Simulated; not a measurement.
Reaction (ligand exchange at the Si–C bond): `C#CC[SiH](F)Cl` + `C[SeH]` → `C[Se][SiH](F)Cl` + `C#CC`

Program: an electronic-structure code. Geometries: PBE0-D4/def2-TZVP. ΔE: electronic, gas phase. CBS: MP2 limit from def2 TZ/QZ plus the TZ coupled-cluster correction, frozen cores. This one scheme is used for every species. DFT in def2-TZVPP. B3LYP here is the variant with VWN-RPA as its local correlation; programs differ in this. For Se outer-core shells are correlated without core-valence functions, which leaves a few kJ/mol of doubt a bond. Scalar relativity is left out up to krypton. Each species was taken in one conformer, which may not be the lowest.

`C#CC[SiH](F)Cl`:

Cartesian coordinates in Å:
```
C -1.909 -1.132 -0.845
C -1.049 -0.799 -0.076
C 0.008 -0.344 0.799
Si 1.021 0.979 -0.045
F 2.065 1.546 1.015
Cl 2.067 0.180 -1.597
H -2.674 -1.442 -1.516
H 0.670 -1.169 1.085
H -0.402 0.080 1.723
H 0.203 2.100 -0.541
```

`C[SeH]`:

Z-matrix (Å, degrees):
```
C
Se 1 1.949
H 1 1.088 2 110.6
H 1 1.087 2 110.6 3 -123.3
H 1 1.089 2 106.0 3 118.4
H 2 1.468 1 95.4 3 61.7
```

`C[Se][SiH](F)Cl`:

Z-matrix (Å, degrees):
```
C
Se 1 1.961
H 1 1.087 2 110.0
H 1 1.088 2 105.8 3 118.7
H 1 1.088 2 110.6 3 -122.9
Si 2 2.242 1 95.1 3 64.6
Cl 6 2.044 2 112.1 1 -58.3
F 6 1.588 2 107.0 1 -177.2
H 6 1.476 2 113.8 1 62.6
```

`C#CC`:

Cartesian coordinates in Å:
```
C -1.189 -1.009 -0.677
C -0.350 -0.297 -0.199
C 0.664 0.563 0.378
H -1.933 -1.640 -1.101
H 1.553 -0.011 0.650
H 0.966 1.339 -0.330
H 0.290 1.055 1.279
```

```tsv
level	ΔE (kJ/mol)
ωB97X-V	-56.3
ωB97M-V	-56.5
B3LYP	-56.8
MP2/def2-TZVPP	-58.2
```

**Question.** What does CCSD(T)/CBS give? (Best estimate.)

**Answer.** The program gave: -60.3 kJ/mol. The listed levels differ from it by 4.0, 3.8, 3.5, 2.1 kJ/mol.

Largest T1 diagnostic among the species: 0.011.

CCSD(T)/CBS has its own doubt, a few kJ/mol and more with outer-core shells, so smaller differences from it don't rank the levels.

Wall times of runs on species here (6 to 10 atoms): PBE0-D4/def2-TZVPP single point (4 runs), 0.75 to 7 s each; wB97X-V/def2-TZVPP single point (4 runs), 2.1 to 16 s each; wB97M-V/def2-TZVPP single point (4 runs), 2.6 to 23 s each; PBE0-D4/def2-TZVP relaxation (4 runs), 4.9 to 99 s each; CCSD(T)/def2-TZVPP single point (4 runs), 7 s to 7.1 min each; PBE0-D4/def2-TZVP vibrational analysis (3 runs), 21 s to 5.1 min each. They ran on 2 to 4 threads of AMD EPYC 9R45 or Arm Neoverse V1 (where recorded). Some hosts were shared, and the program was a development build.
